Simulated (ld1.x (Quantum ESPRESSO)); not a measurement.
# manganese: ultrasoft pseudisation with LDA (PZ), scalar-relativistic reference atom.

* Element: Mn (Z = 25)
* Generator: ld1.x (Quantum ESPRESSO) 7.5
* Type: ultrasoft
* Functional: LDA (PZ)
* Relativity: scalar-relativistic
* Frozen core: [Ar]
* Valence charge: 7
* Reference configuration: 3d5 4s1.5 4p0.5
* Partial waves: 4s (bound): rcut 1.50, rcutus 1.90 bohr; 4s channel at 0.55 Ry: rcut 1.50, rcutus 1.90 bohr; 4p (bound): rcut 2.80, rcutus 3.10 bohr; 4p channel at 1.05 Ry: rcut 2.80, rcutus 3.10 bohr; 3d (bound): rcut 1.10, rcutus 1.50 bohr; 3d channel at 4 Ry: rcut 1.10, rcutus 1.50 bohr
* Local potential: all-electron potential smoothed inside 1.45 bohr (lloc = -1)
* Core correction: none
* Augmentation charge: PSQ, radius 1.15 bohr

Is a potential produced?

No. ld1.x (Quantum ESPRESSO) 7.5 stopped with "chargeps: negative rho": the pseudo-density turned negative during the self-consistent test, most likely because a state had been found with a wrong node count and its wave set to zero before. Before that it printed "Warning: n=1, l=0 expected 0 nodes, found 1".

Run time: the run behind this lasted 0.36 s of wall time on one thread (processor not recorded).
